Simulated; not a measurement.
All-electron atom: neutral thorium in [Rn] 6d2 7s2.

Method: Dirac Kohn-Sham, AM05, spin-unpolarised, spherical densities, finite nucleus; open shells fill j = l - 1/2 first; Fermi nuclear charge, rms radius 5.7848 fm; computed with a radial shooting solver on a logarithmic mesh with Libxc functionals.

Energy parts (eV):
| part | energy |
|---|---|
| total | -721355.06 |
| kinetic | 872065.00 |
| electron-nucleus | -1851445.18 |
| Hartree | 270171.90 |
| exchange-correlation | -12146.78 |

Orbitals (lengths in bohr, moments of r in powers of bohr; <r^-3> diverges for s and p1/2; r(max) is where P^2 peaks):
| orbital | occ. | eigenvalue (eV) | <r> | <r^2> | r(max) | <r^-3> |
|---|---|---|---|---|---|---|
| 1s1/2 | 2 | -109587.6 | 0.01411 | 0.0002790 | 0.008459 | - |
| 2s1/2 | 2 | -20302.74 | 0.05850 | 0.004125 | 0.05024 | - |
| 2p1/2 | 2 | -19584.66 | 0.04748 | 0.002851 | 0.03603 | - |
| 2p3/2 | 4 | -16156.17 | 0.05743 | 0.004019 | 0.04470 | 32600 |
| 3s1/2 | 2 | -5087.003 | 0.1522 | 0.02667 | 0.1416 | - |
| 3p1/2 | 2 | -4756.246 | 0.1431 | 0.02399 | 0.1312 | - |
| 3p3/2 | 4 | -3971.147 | 0.1610 | 0.03015 | 0.1485 | 8004 |
| 3d3/2 | 4 | -3435.047 | 0.1390 | 0.02269 | 0.1144 | 1422 |
| 3d5/2 | 6 | -3273.765 | 0.1444 | 0.02433 | 0.1190 | 1108 |
| 4s1/2 | 2 | -1277.510 | 0.3318 | 0.1245 | 0.3157 | - |
| 4p1/2 | 2 | -1128.831 | 0.3304 | 0.1244 | 0.3117 | - |
| 4p3/2 | 4 | -926.2568 | 0.3666 | 0.1527 | 0.3457 | 2084 |
| 4d3/2 | 4 | -685.9870 | 0.3644 | 0.1532 | 0.3338 | 345.3 |
| 4d5/2 | 6 | -648.4922 | 0.3754 | 0.1623 | 0.3437 | 262.0 |
| 4f5/2 | 6 | -333.0286 | 0.3677 | 0.1589 | 0.2939 | 63.51 |
| 4f7/2 | 8 | -323.4676 | 0.3732 | 0.1636 | 0.2982 | 59.60 |
| 5s1/2 | 2 | -281.1994 | 0.6982 | 0.5451 | 0.6609 | - |
| 5p1/2 | 2 | -224.3627 | 0.7284 | 0.5960 | 0.6816 | - |
| 5p3/2 | 4 | -177.7203 | 0.8079 | 0.7327 | 0.7539 | 478.0 |
| 5d3/2 | 4 | -94.1941 | 0.9137 | 0.9484 | 0.8218 | 64.30 |
| 5d5/2 | 6 | -87.3314 | 0.9422 | 1.009 | 0.8460 | 48.16 |
| 6s1/2 | 2 | -45.3792 | 1.538 | 2.640 | 1.414 | - |
| 6p1/2 | 2 | -28.9645 | 1.719 | 3.320 | 1.546 | - |
| 6p3/2 | 4 | -21.0854 | 1.948 | 4.269 | 1.734 | 78.11 |
| 6d3/2 | 2 | -3.2273 | 3.072 | 11.15 | 2.378 | 5.028 |
| 6d5/2 | 0 | -2.7108 | 3.252 | 12.54 | 2.491 | 3.531 |
| 7s1/2 | 2 | -4.2869 | 4.079 | 18.78 | 3.535 | - |
| 7p1/2 | 0 | -1.6004 | 5.363 | 33.04 | 4.426 | - |
| 7p3/2 | 0 | -1.0126 | 6.324 | 46.25 | 5.122 | 5.571 |

The highest occupied level is 6d3/2 at -3.227 eV. Summed over all electrons, <r^2> = 109.3 bohr^2, which gives a Langevin (diamagnetic) susceptibility term of -86.6 x 10^-6 cm^3/mol. For comparison, the ionisation energy in NIST's Atomic Spectra Database is 6.307 eV (measured). In exact Kohn-Sham theory the highest level is minus the ionisation energy, but local and semilocal functionals leave it too shallow, through self-interaction and a potential that decays too fast; potentials with the right tail come closer.

Beside tabulated values, note that spin-unpolarised runs miss the spin-polarisation part of the exchange energy of open shells.

Run time: the calculation behind this took 0.19 s (wall time) on one thread (processor not recorded).
